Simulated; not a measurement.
The astatine ion At62+, 23 electrons, occupied as [Ar] 3d5. All-electron calculation, Dirac Kohn-Sham, LDA (Slater exchange, Perdew-Zunger correlation), spin-unpolarised, spherical densities, point nucleus; open shells are shared between the two j in proportion to 2j + 1. Program: a radial shooting solver on a logarithmic mesh with Libxc functionals.

Unscreened Slater integrals over Kohn-Sham orbitals (eV). Large and small components are both included. Empty in this configuration: 4s1/2.

\begin{tabular}{lr}
integral & value \\ \hline
F0(3d5/2,3d5/2) & 170.19 \\
F2(3d5/2,3d5/2) & 88.123 \\
F4(3d5/2,3d5/2) & 57.041 \\
F0(3d5/2,3d3/2) & 172.78 \\
F2(3d5/2,3d3/2) & 88.881 \\
G2(3d5/2,3d3/2) & 86.524 \\
G4(3d5/2,3d3/2) & 55.970 \\
F0(3d5/2,3p3/2) & 157.16 \\
F2(3d5/2,3p3/2) & 74.858 \\
G1(3d5/2,3p3/2) & 77.537 \\
G3(3d5/2,3p3/2) & 52.434 \\
F0(3d5/2,3p1/2) & 165.67 \\
G3(3d5/2,3p1/2) & 58.951 \\
F0(3d5/2,4s1/2) & 99.635 \\
G2(3d5/2,4s1/2) & 9.7686 \\
F0(3d3/2,3d3/2) & 175.55 \\
F2(3d3/2,3d3/2) & 89.850 \\
F0(3d3/2,3p3/2) & 159.17 \\
F2(3d3/2,3p3/2) & 74.475 \\
G1(3d3/2,3p3/2) & 75.493 \\
G3(3d3/2,3p3/2) & 51.021 \\
F0(3d3/2,3p1/2) & 168.08 \\
G1(3d3/2,3p1/2) & 90.379 \\
F0(3d3/2,4s1/2) & 100.26 \\
G2(3d3/2,4s1/2) & 9.6413 \\
F0(3p3/2,3p3/2) & 149.74 \\
F2(3p3/2,3p3/2) & 74.255 \\
F0(3p3/2,3p1/2) & 156.55 \\
G2(3p3/2,3p1/2) & 73.930 \\
F0(3p3/2,4s1/2) & 97.413 \\
G1(3p3/2,4s1/2) & 10.387 \\
F0(3p1/2,3p1/2) & 164.87 \\
F0(3p1/2,4s1/2) & 99.428 \\
G1(3p1/2,4s1/2) & 10.528 \\
F0(4s1/2,4s1/2) & 79.926 \\
\end{tabular}

Run time: the run behind this needed 0.07 s on one thread (processor not recorded).
